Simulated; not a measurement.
Question: Isoelectronic series with 3 electrons, each ion in its NIST ground configuration. Calculated with a radial shooting solver on a logarithmic mesh with Libxc functionals: Dirac Kohn-Sham, PBE, spin-unpolarised, spherical densities, point nucleus. Total energies (hartree) and mean radii <r> (bohr):

ion    configuration  E (hartree)    2s1/2    1s1/2
Li          [He] 2s1     -7.45220    3.907   0.5819
K16+        [He] 2s1   -388.64843   0.3362  0.08032
Co24+       [He] 2s1   -800.36110   0.2300  0.05576
Br32+       [He] 2s1  -1365.07284   0.1737  0.04246
Tc40+       [He] 2s1  -2089.44309   0.1387  0.03408
Sb48+       [He] 2s1  -2982.57411   0.1145  0.02827
Pr56+       [He] 2s1   -4056.6429  0.09679  0.02397
Ho64+       [He] 2s1   -5327.8623  0.08308  0.02064
Re72+       [He] 2s1   -6817.9773  0.07207  0.01795
Bi80+       [He] 2s1   -8556.6808  0.06294  0.01571
Es96+       [He] 2s1  -12966.4486  0.04833  0.01211

Estimate the row of Pa88+ ([He] 2s1).

Answer: E (hartree) -10585.7269; 2s1/2 0.05515; 1s1/2 0.01380.

Time and hardware: 12 timed runs behind this needed 0.03 to 0.04 s of wall time each (median 0.04 s), on one thread (processor not recorded).
